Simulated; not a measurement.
A made-up structure of CH3B2Cl, singlet:

| atom | x (Å) | y (Å) | z (Å) |
| --- | --- | --- | --- |
| B1 | -0.1552 | 1.0123 | -0.2664 |
| C2 | 0.2752 | 0.1859 | 1.0460 |
| B3 | 0.0401 | -0.8915 | -0.1137 |
| Cl4 | 0.0271 | -2.7505 | -0.6989 |
| H5 | -0.3528 | -0.0540 | -1.2878 |
| H6 | -0.4171 | 2.1620 | -0.8773 |
| H7 | 0.5827 | 0.3359 | 2.1983 |

It is relaxed with PBE-D4/def2-SVP and then PBE0-D4/def2-TZVP. Atoms count as bonded within 1.22 times the sum of their covalent radii (H–H: 0.88 Å). The end point is not checked to be a true minimum.

Does its bonding change? (Judge from chemistry; the calculation decides.)

Computed: Yes. Formed: B1–H5, B3–H5; broken: none.

Where it ends: The first stage lowers the energy by 1.62 eV in 6 steps. It ends as CH₃B₂Cl ([Cl][B]12[H][BH]1[CH]2):
```tsv
atom	x (Å)	y (Å)	z (Å)
B1	-0.1386	0.9040	-0.2379
C2	0.2457	0.1662	0.9339
B3	0.0358	-0.7958	-0.1016
Cl4	0.0243	-2.4558	-0.6236
H5	-0.3150	-0.0482	-1.1498
H6	-0.3725	1.9303	-0.7838
H7	0.5204	0.2994	1.9628
```

Labels in which every atom is bracketed show which atoms are joined, not bond orders.

For scale, one of the runs: PBE0-D4/def2-TZVP relaxation, 148 basis functions, launched by `dft run in.yaml --threads 2 --pin off --events-out ev --progress --plain --max-ram 4352MiB`. Hardware: 2 CPU threads of an Intel Xeon Platinum 8488C, shared host. Wall time about 13 s.
